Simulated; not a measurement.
The numbers below are computed, except where a source is named.
Problem. Neutral nobelium: order these configurations by energy. Level of theory: Dirac Kohn-Sham, relativistic LDA (MacDonald-Vosko exchange, VWN5 correlation), spin-unpolarised, spherical densities, finite nucleus; Fermi nuclear charge, rms radius of each element as measured or else 0.836 A^(1/3) + 0.57 fm (a radial shooting solver on a logarithmic mesh with Libxc functionals). Sub-shells are occupied by j as written (lower j first in brackets). [Rn] 5f(5/2: 6, 7/2: 7) 6d(3/2: 1, 5/2: 0) 7s2; [Rn] 5f(5/2: 6, 7/2: 7) 7s2 7p(1/2: 1, 3/2: 0); [Rn] 5f14 6d(3/2: 1, 5/2: 0) 7s1; [Rn] 5f14 7s1 7p(1/2: 1, 3/2: 0); [Rn] 5f14 7s2.

Solution. From the lowest, in eV above it: [Rn] 5f14 7s2 0.000; [Rn] 5f14 7s1 7p(1/2: 1, 3/2: 0) 3.032; [Rn] 5f14 6d(3/2: 1, 5/2: 0) 7s1 3.605; [Rn] 5f(5/2: 6, 7/2: 7) 6d(3/2: 1, 5/2: 0) 7s2 6.062; [Rn] 5f(5/2: 6, 7/2: 7) 7s2 7p(1/2: 1, 3/2: 0) 6.528.

Cost: 5 timed runs behind this took 0.17 to 2.7 s of wall time each (median 0.18 s), on one thread (processor not recorded).
